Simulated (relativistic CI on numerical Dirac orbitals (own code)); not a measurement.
# Slater and spin-orbit integrals, Ra⁸³⁺

Method of calculation: Dirac-Coulomb-Breit CI, KLI orbitals optimised for each configuration, model QED, unscaled Slater integrals (own radial code, finite nucleus).

Slater integrals F^k, G^k are unscaled and averaged over j, outside the closed core 1s2; ζ comes from projecting the Hamiltonian with its Breit term on Σ l·s of the shell.

- 2s²2p: ζ(2p) = 1.7747e+07 cm⁻¹; <r>(2p) = 0.05318, <r^2>(2p) = 0.003477 (bohr units).
- 2s2p²: F^2(2p,2p) = 1.7386e+06, G^1(2s,2p) = 1.9068e+06, ζ(2p) = 1.7724e+07 cm⁻¹; <r>(2s) = 0.05842, <r^2>(2s) = 0.004096, <r>(2p) = 0.05319, <r^2>(2p) = 0.003479 (bohr units).
- 2p³: F^2(2p,2p) = 1.7371e+06, ζ(2p) = 1.7701e+07 cm⁻¹; <r>(2p) = 0.05324, <r^2>(2p) = 0.003486 (bohr units).

Averages of the first 10 configurations, taken without configuration mixing, which lowers the lowest level and can move excited configurations by several eV; other configurations of the list can lie among them:

```tsv
Configuration	Parity	States	Average energy above the lowest level (eV)
2s²2p	odd	6	2203.9
2s2p²	even	30	4739.6
2p³	odd	20	7354.7
2s²3s	even	2	16144.5
2p²3s	even	30	21213.2
2s²3p	odd	6	16912.0
2p²3p	odd	90	21963.5
2s²3d	even	10	17450.8
2p²3d	even	150	22503.2
2s2p3s	odd	24	18639.0
```

Timing: the calculation behind this took 0.39 s of wall time on one thread (processor not recorded).
